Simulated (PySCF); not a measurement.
Species: Cu(CO)Cl, CClCuO (singlet state).
Cartesian coordinates in Å at the PBE0-D3(BJ)/def2-SVP level; atoms count from 1:
```
atom  x, y, z in Å
Cu1   -0.008    0.007   -0.667
C2     0.004    0.000    1.145
O3     0.018   -0.010    2.274
Cl4   -0.014    0.002   -2.752
```

Method: PBE0-D3(BJ)/def2-SVP geometry optimisation, gas phase in PySCF 2.14.0.

Task: Which atoms are bound to Cu1, and at what distances?

Result: 2 atoms: C2 1.812 Å, Cl4 2.085 Å. The nearest atom not counted as bound is O3, at 2.94 Å.

Task: What is the shape at Cu1?

Result: Linear: angle 179.6°.

Task: What are the other bond lengths?

Result: C2–O3 1.130 Å.

Task: Give some angles away from the centre.

Result: Cu1–C2–O3 179.6°.

Task: What are the rotational constants (commonest isotopes, rigid rotor)?

Result: B = 1533 MHz (linear).

Point group: C∞v (every atom within 0.08 Å of its image). Charge 0, singlet. PBE0-D3(BJ)/def2-SVP frequencies: not computed here.

The run took 7.2 s on one thread of an Arm Neoverse V2 (shared host). That covers the optimisation of the geometry.
